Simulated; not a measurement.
Results of a calculation; reference values are marked as such.
Question: The francium ion Fr+, [Rn]. Level of theory: non-relativistic Kohn-Sham, LDA (Slater exchange, Perdew-Wang correlation), spin-polarised, spherical densities, point nucleus (a radial shooting solver on a logarithmic mesh with Libxc functionals). Every spin shell is full or empty, so the densities are truly spherical. Functionals are evaluated on that one density, not self-consistently. Rank these orbital-free kinetic functionals by their error against the exact value of the orbitals, and give that value: Thomas-Fermi, von Weizsacker, TF + vW, TF + vW/9, TF + vW/5, LC94, APBEK, revAPBEK, Perdew 92, Thakkar, Pearson, LKT, PG1, DePristo-Kress, Ernzerhof.

Answer: Exact: 22463.4 hartree. From best to worst, with 100 (|E| - |E exact|)/|E exact| (equal figures are ties): LC94 +0.04, APBEK +0.06, DePristo-Kress -0.19, revAPBEK +0.19, Ernzerhof -0.46, Perdew 92 -0.65, TF + vW/9 -0.66, Thakkar -0.79, Pearson -0.80, TF + vW/5 +2.40, Thomas-Fermi -4.48, PG1 +12.00, LKT +15.41, TF + vW +29.91, von Weizsacker -65.61.

The run behind this took 0.3 s of wall time on one thread (processor not recorded).
